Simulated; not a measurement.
Consider the cleavage of the Ga–Si bond: `C[SiH2][GaH][NH2]` + NH₃ → `[NH2][GaH][NH2]` + `C[SiH3]`.

Program: an electronic-structure code. Geometries: PBE0-D4/def2-TZVP. ΔE: electronic, gas phase. CCSD(T)/CBS adds triple-zeta CCSD(T) − MP2 to the extrapolated MP2 energy (def2 sets, frozen cores). This one scheme is used for every species. Functionals use def2-TZVPP. For Ga outer-core shells are correlated without core-valence functions, which leaves a few kJ/mol of doubt a bond. Scalar relativity is left out up to krypton. One conformer a species, not always the lowest.

CCSD(T)/CBS gives -23.2 kJ/mol.

Task: Another level gave -26.2 kJ/mol. Which?
A. SCS-MP2/def2-TZVPP
B. HF/def2-TZVPP
C. CCSD/def2-TZVPP
D. B97M-V/def2-TZVPP

Result: C. CCSD/def2-TZVPP -26.2, B97M-V -13.2, SCS-MP2/def2-TZVPP -32.5, HF/def2-TZVPP -41.3 kJ/mol.

Task: What do rigid-rotor, harmonic-oscillator terms from PBE0-D4/def2-TZVP frequencies (298.15 K, 1 bar) make of the CCSD(T)/CBS value? (Best estimate.)

Result: Computed: ΔZPE = -8.0 kJ/mol, ΔH = -32.5 kJ/mol, ΔS = 7 J/(mol·K), ΔG = -34.6 kJ/mol. Modes under 50 cm⁻¹ make the entropy rough.

Largest T1 diagnostic among the species: 0.014.

At CCSD(T), def2-SVP lies −5.2 kJ/mol from the extrapolated value and def2-TZVPP −0.3 kJ/mol. Leaving LDA and LC-ωPBE aside and taking each functional with its dispersion term where it has one, the values, not all of them listed here, spread over 23.2 kJ/mol, from CAM-B3LYP-D4 to PBE-D4. LDA lies −6.6 kJ/mol from PBE without D4. In def2-TZVPP, CCSD(T) changes the Hartree–Fock value by +17.8 kJ/mol (the triples alone add +2.7 kJ/mol) and MP2 changes it by +11.5 kJ/mol.

CCSD(T)/CBS has its own doubt, a few kJ/mol and more with outer-core shells, so smaller differences from it don't rank the levels.

Wall times of runs on species here (4 to 12 atoms): LC-wPBE/def2-TZVPP single point (4 runs), 0.75 to 3.2 s each; CCSD(T)/def2-SVP single point (4 runs), 0.35 to 8.5 s each; PBE0-D4/def2-TZVPP single point (4 runs), 0.46 to 3.8 s each; B3LYP-D4/def2-TZVPP single point (4 runs), 0.83 to 6 s each; B97M-V/def2-TZVPP single point (4 runs), 1.2 to 11 s each; PBE0-D4/def2-TZVP vibrational analysis (4 runs), 7.5 s to 3.1 min each. They ran on 2 to 4 threads of various AMD EPYC and Arm Neoverse processors. The hosts were shared with other jobs. The program was a development build.
